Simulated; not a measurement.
One change: `CCC(F)(F)F` becomes `FC(F)(F)C[O][GaH2]`.

PBE0-D4/def2-TZVP geometries, multiplicity 1. Each molecule was computed in one conformer, which needn't be the lowest.

Scalar relativity is left out up to krypton.

| property | `CCC(F)(F)F` |
| --- | --- |
| HOMO–LUMO gap (PBE/def2-TZVPP) / eV | 9.03 |
| HOMO–LUMO gap (PBE0/def2-TZVPP) / eV | 11.46 |
| HOMO energy (ωB97M-V/def2-TZVPP) / eV | -12.63 |
| size of the dipole moment (PBE/def2-TZVPP) / D | 2.23 |
| HOMO–LUMO gap (ωB97M-V/def2-TZVPP) / eV | 15.24 |
| HOMO energy (B3LYP/def2-TZVPP) / eV | -10.06 |

Question: Give the same properties after the change, and the shifts. (An estimate is asked.)

Answer: Computed: 
| property | `FC(F)(F)C[O][GaH2]` | shift |
| --- | --- | --- |
| HOMO–LUMO gap (PBE/def2-TZVPP) / eV | 4.75 | -4.28 |
| HOMO–LUMO gap (PBE0/def2-TZVPP) / eV | 7.07 | -4.39 |
| HOMO energy (ωB97M-V/def2-TZVPP) / eV | -10.90 | 1.73 |
| size of the dipole moment (PBE/def2-TZVPP) / D | 2.01 | -0.22 |
| HOMO–LUMO gap (ωB97M-V/def2-TZVPP) / eV | 11.14 | -4.10 |
| HOMO energy (B3LYP/def2-TZVPP) / eV | -8.32 | 1.74 |

With PBE0 the HOMO rises by 1.71 eV and the LUMO falls by 2.68 eV, so the gap narrows by about 4.39 eV. PBE moves the HOMO by 1.60 eV and ωB97M-V by 1.73 eV. Dipoles are sizes alone; their direction can turn.

B3LYP here is the variant with VWN-RPA as its local correlation; programs differ in this.

Positive LUMOs are unbound, so they and the gaps depend on the basis.

Wall-clock times of runs on species here (11 atoms): PBE0-D4/def2-TZVPP single point (2 runs), 3.8 to 4.5 s each on 2 to 4 threads; PBE0-D4/def2-TZVP vibrational analysis (2 runs), 58 s to 4.6 min each on 2 to 4 threads, plus one NVIDIA H100 GPU for one of the runs. They ran on AMD EPYC 7R13 or Arm Neoverse V2. The hosts and some GPUs were shared, and the program was a development build.
